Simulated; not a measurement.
Species: At LX. Configuration: [Ar] 3d8 (the NIST ground configuration).

Calculated with a radial shooting solver on a logarithmic mesh with Libxc functionals: Dirac Kohn-Sham, exchange-only PBE, spin-unpolarised, spherical densities, finite nucleus; open shells fill j = l - 1/2 first; Fermi nuclear charge, rms radius 5.5391 fm.

Energy parts (eV):
| part | energy |
|---|---|
| total | -538938.09 |
| kinetic | 647444.03 |
| electron-nucleus | -1259706.57 |
| Hartree | 80695.74 |
| exchange | -7371.29 |

Orbitals (lengths in bohr, moments of r in powers of bohr; <r^-3> diverges for s and p1/2):
orbital  occ.  eigenvalue (eV)  <r^-3>  <1/r>       <r^4>  small-component weight
1s1/2       2        -99480.93       -  107.2   2.954e-07                1.06e-01
2s1/2       2        -21045.77       -  26.77  0.00004097                2.48e-02
2p1/2       2        -20415.26       -  26.72  0.00002386                2.49e-02
2p3/2       4        -17795.65   26800  20.88  0.00003997                2.17e-02
3s1/2       2        -7669.034       -  10.12    0.001307                8.90e-03
3p1/2       2        -7397.503       -  10.03    0.001104                8.84e-03
3p3/2       4        -6763.907    6949  8.494    0.001564                7.97e-03
3d3/2       4        -6344.991    1236  8.369   0.0009633                7.79e-03
3d5/2       4        -6207.756   994.0  8.035    0.001067                7.56e-03
4s1/2       0        -3884.750       -  5.048     0.01674                4.24e-03
4p1/2       0        -3766.413       -  4.986     0.01597                4.18e-03
4p3/2       0        -3537.406    2598  4.434     0.02050                3.90e-03

The highest occupied level is 3d5/2 at -6207.8 eV. For comparison, the ionisation energy in NIST's Atomic Spectra Database is 6279 eV (theoretical). In exact Kohn-Sham theory the highest level is minus the ionisation energy, but local and semilocal functionals leave it too shallow, through self-interaction and a potential that decays too fast; potentials with the right tail come closer.

Beside tabulated values, note that spin-unpolarised runs miss the spin-polarisation part of the exchange energy of open shells.

Time and hardware: the run behind this needed 0.08 s (wall time) on one thread (processor not recorded).
